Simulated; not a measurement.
Geometry optimisation, DFT PBEsol, scalar-relativistic, plane waves, PAW.

input.yaml

```yaml
crystal:
  lattice:
    - [11.518769, 0.0, 0.0]
    - [5.759385, 9.975547, 0.0]
    - [0.0, 0.0, 17.418765]
  atoms:
    - { symbol: H, position: [0.1111111, 0.1111111, 0.0574094] }
    - { symbol: H, position: [0.4444444, 0.1111111, 0.0574094] }
    - { symbol: H, position: [0.7777778, 0.1111111, 0.0574094] }
    - { symbol: H, position: [0.1111111, 0.4444444, 0.0574094] }
    - { symbol: H, position: [0.4444444, 0.4444444, 0.0574094] }
    - { symbol: H, position: [0.7777778, 0.4444444, 0.0574094] }
    - { symbol: H, position: [0.1111111, 0.7777778, 0.0574094] }
    - { symbol: H, position: [0.4444444, 0.7777778, 0.0574094] }
    - { symbol: H, position: [0.7777778, 0.7777778, 0.0574094] }
    - { symbol: Si, position: [0.1111111, 0.1111111, 0.1435234] }
    - { symbol: Si, position: [0.4444444, 0.1111111, 0.1435234] }
    - { symbol: Si, position: [0.7777778, 0.1111111, 0.1435234] }
    - { symbol: Si, position: [0.1111111, 0.4444444, 0.1435234] }
    - { symbol: Si, position: [0.4444444, 0.4444444, 0.1435234] }
    - { symbol: Si, position: [0.7777778, 0.4444444, 0.1435234] }
    - { symbol: Si, position: [0.1111111, 0.7777778, 0.1435234] }
    - { symbol: Si, position: [0.4444444, 0.7777778, 0.1435234] }
    - { symbol: Si, position: [0.7777778, 0.7777778, 0.1435234] }
    - { symbol: Si, position: [-0.1111111, 0.2222222, 0.1885181] }
    - { symbol: Si, position: [0.2222222, 0.2222222, 0.1885181] }
    - { symbol: Si, position: [0.5555556, 0.2222222, 0.1885181] }
    - { symbol: Si, position: [-0.1111111, 0.5555556, 0.1885181] }
    - { symbol: Si, position: [0.2222222, 0.5555556, 0.1885181] }
    - { symbol: Si, position: [0.5555556, 0.5555556, 0.1885181] }
    - { symbol: Si, position: [-0.1111111, 0.8888889, 0.1885181] }
    - { symbol: Si, position: [0.2222222, 0.8888889, 0.1885181] }
    - { symbol: Si, position: [0.5555556, 0.8888889, 0.1885181] }
    - { symbol: Si, position: [-0.1111111, 0.2222222, 0.3235024] }
    - { symbol: Si, position: [0.2222222, 0.2222222, 0.3235024] }
    - { symbol: Si, position: [0.5555556, 0.2222222, 0.3235024] }
    - { symbol: Si, position: [-0.1111111, 0.5555556, 0.3235024] }
    - { symbol: Si, position: [0.2222222, 0.5555556, 0.3235024] }
    - { symbol: Si, position: [0.5555556, 0.5555556, 0.3235024] }
    - { symbol: Si, position: [-0.1111111, 0.8888889, 0.3235024] }
    - { symbol: Si, position: [0.2222222, 0.8888889, 0.3235024] }
    - { symbol: Si, position: [0.5555556, 0.8888889, 0.3235024] }
    - { symbol: Si, position: [0.0, 0.0, 0.3684971] }
    - { symbol: Si, position: [0.3333333, 0.0, 0.3684971] }
    - { symbol: Si, position: [0.6666667, 0.0, 0.3684971] }
    - { symbol: Si, position: [0.0, 0.3333333, 0.3684971] }
    - { symbol: Si, position: [0.3333333, 0.3333333, 0.3684971] }
    - { symbol: Si, position: [0.6666667, 0.3333333, 0.3684971] }
    - { symbol: Si, position: [0.0, 0.6666667, 0.3684971] }
    - { symbol: Si, position: [0.3333333, 0.6666667, 0.3684971] }
    - { symbol: Si, position: [0.6666667, 0.6666667, 0.3684971] }
    - { symbol: Cl, position: [0.8819016, 0.2257186, 0.5005386], spin: 1.0 }
    - { symbol: H, position: [0.9620602, 0.1079607, 0.5263729] }
magnetization:
  spin_polarized: true
basis:
  ecutwfc: 420.0
kpoints:
  mp_grid: { grid: [1, 1, 1] }
hamiltonian:
  xc: pbesol
  pseudopotentials: { kind: paw, paw: { folder: soft_1 } }
scf:
  occupations: { method: fermi_dirac, width: 0.02 }
  lower_state_search: "off"
relax:
  f_tol: 0.03
  max_steps: 60
  adjacent_minimum: "off"
  constraints:
    - { sites: [0, 1, 2, 3, 4, 5, 6, 7, 8, 9, 10, 11, 12, 13, 14, 15, 16, 17] }
output:
  write_density: true
  write_potential: true
  elf: true
  volumetric_format: npy
```

Run as:

```bash
$ dft run input.yaml --threads 4 --pin off --max-ram 10240MiB --backend cpu --events-out ev --progress --plain --runs-dir out
```

Task: Where does it end, and by what steps?

Result: It converged. The force dipped under the threshold on the way, but the program's further checks kept it going. Limits of this set-up: coarse k mesh, thin slab, slab without dipole correction, no dispersion correction for a molecule that may bind weakly, PAW files made for another functional, a typed lattice constant that wasn't relaxed here. After 17 steps the energy has fallen by 0.868 eV; Cl46 moved furthest, 1.22 Å.

```json
{"step": "0", "energy less start (eV)": "0.0000", "largest force component (eV/Å)": "0.791", "accepted": "yes"}
{"step": "1", "energy less start (eV)": "-0.5000", "largest force component (eV/Å)": "0.476", "accepted": "yes"}
{"step": "2", "energy less start (eV)": "-0.6686", "largest force component (eV/Å)": "0.895", "accepted": "yes"}
{"step": "3", "energy less start (eV)": "-0.7641", "largest force component (eV/Å)": "0.258", "accepted": "yes"}
{"step": "4", "energy less start (eV)": "-0.7813", "largest force component (eV/Å)": "0.146", "accepted": "yes"}
{"step": "5", "energy less start (eV)": "-0.7952", "largest force component (eV/Å)": "0.158", "accepted": "yes"}
{"step": "6", "energy less start (eV)": "-0.8166", "largest force component (eV/Å)": "0.096", "accepted": "yes"}
{"step": "7", "energy less start (eV)": "-0.8273", "largest force component (eV/Å)": "0.602", "accepted": "yes"}
{"step": "8", "energy less start (eV)": "-0.8501", "largest force component (eV/Å)": "0.260", "accepted": "yes"}
{"step": "9", "energy less start (eV)": "-0.8645", "largest force component (eV/Å)": "0.042", "accepted": "yes"}
{"step": "10", "energy less start (eV)": "-0.8640", "largest force component (eV/Å)": "0.065", "accepted": "no"}
{"step": "11", "energy less start (eV)": "-0.8653", "largest force component (eV/Å)": "0.011", "accepted": "yes"}
{"step": "12", "energy less start (eV)": "-0.8665", "largest force component (eV/Å)": "0.037", "accepted": "yes"}
{"step": "13", "energy less start (eV)": "-0.8670", "largest force component (eV/Å)": "0.045", "accepted": "yes"}
{"step": "14", "energy less start (eV)": "-0.8673", "largest force component (eV/Å)": "0.034", "accepted": "yes"}
{"step": "15", "energy less start (eV)": "-0.8675", "largest force component (eV/Å)": "0.007", "accepted": "yes"}
{"step": "16", "energy less start (eV)": "-0.8676", "largest force component (eV/Å)": "0.007", "accepted": "yes"}
{"step": "17", "energy less start (eV)": "-0.8677", "largest force component (eV/Å)": "0.006", "accepted": "yes"}
```

```xyz
47
Lattice="11.5188 0.0000 0.0000 5.7594 9.9755 0.0000 0.0000 0.0000 17.4188" Properties=species:S:1:pos:R:3
H 1.920 1.108 1.000
H 5.759 1.108 1.000
H 9.599 1.108 1.000
H 3.840 4.434 1.000
H 7.679 4.434 1.000
H 11.519 4.434 1.000
H 5.759 7.759 1.000
H 9.599 7.759 1.000
H 13.439 7.759 1.000
Si 1.920 1.108 2.500
Si 5.759 1.108 2.500
Si 9.599 1.108 2.500
Si 3.840 4.434 2.500
Si 7.679 4.434 2.500
Si 11.519 4.434 2.500
Si 5.759 7.759 2.500
Si 9.599 7.759 2.500
Si 13.439 7.759 2.500
Si 0.000 2.213 3.217
Si 3.841 2.218 3.237
Si 7.678 2.218 3.238
Si 1.920 5.541 3.230
Si 5.759 5.540 3.235
Si 9.598 5.541 3.230
Si 3.842 8.869 3.218
Si 7.677 8.869 3.218
Si 11.519 8.868 3.229
Si 0.000 2.222 5.561
Si 3.845 2.218 5.589
Si 7.676 2.218 5.590
Si 1.919 5.537 5.576
Si 5.760 5.535 5.586
Si 9.601 5.536 5.577
Si 3.835 8.863 5.566
Si 7.685 8.863 5.566
Si 11.520 8.864 5.576
Si 0.001 -0.002 6.212
Si 3.838 -0.003 6.227
Si 7.682 -0.003 6.228
Si 1.917 3.319 6.233
Si 5.760 3.324 6.244
Si 9.603 3.318 6.237
Si 3.840 6.651 6.224
Si 7.681 6.651 6.224
Si 11.519 6.647 6.224
Cl 11.318 1.324 9.503
H 11.420 0.698 8.323
```

Whether the end is a true minimum wasn't checked by a vibrational analysis.

The run took 3.7 min on 4 threads of Arm Neoverse V2, on a shared host, peak memory 2.1 GiB.
